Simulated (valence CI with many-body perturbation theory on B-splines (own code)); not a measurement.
## Rg XXX: key properties

Method: valence CI with perturbative core correlation (CI+MBPT): four valence electrons over a frozen Dirac-Fock core [Xe] 4f14 5d10, radial functions for each j: 7 s, 7 p, 7 d, 7 f, 4 g, 2 h, with the one-electron correlation potential Σ1, the two-electron term Σ2, the three-electron term Σ3, Breit, model QED; selected CI, second order for the rest, scaled by the run's own slope (own B-spline code, finite nucleus).

No measured spectrum was set against this ion. As an estimate, large intervals hold to a few tenths of a per cent, small ones and those within an open d or f shell to about a per cent. The start configuration was taken from a lighter ion of the sequence.

Levels are named by their leading jj configuration (3d3/2^4 stands for four electrons in 3d with j = 3/2), which in mixed levels can hold well under half, so a name can repeat and another be missing.

Rates and lifetimes use the calculated energies. Strong lines usually hold to 10 to 20 %, long lifetimes can be off by a factor of two.

(1) What is the ground level?

(2) Where does the other parity begin?

(3) How well does LS coupling describe the low levels?

(4) What is the ionisation energy?

(5) Name the longest-lived excited levels whose lifetime is computed, and their main decay.

Answers

(1) (5f5/2^4) J=4, composition 44 % 5f⁴ ⁵I + 37 % 5f⁴ ³H + 8 % 5f⁴ ¹G, g = 0.757.

(2) At (5f5/2^3 6s) J=4, 38143 cm⁻¹.

(3) Among the lowest 20 levels the leading LS term, summed over configurations, holds 43 % on average. For single configurations the figures are 42 % in LS and 94 % in jj coupling. Terms mix most in the J = 5 level at 89187 cm⁻¹, where the leading one holds 25 %.

(4) 788.88 eV.

(5) (5f5/2^4) J=2 at 20149 cm⁻¹ lives 114 s, mostly by E2 to (5f5/2^4) J=4; (5f5/2^3 5f7/2) J=8 at 76206 cm⁻¹ lives 3.66 s, mostly by M1 to (5f5/2^3 5f7/2) J=7; (5f5/2^4) J=0 at 62143 cm⁻¹ lives 631 ms, mostly by E2 to (5f5/2^4) J=2.

The calculation behind this took 3.7 min (wall time) on one thread of Intel Xeon at 2.3 GHz. The host was shared with other jobs, which can slow a run.
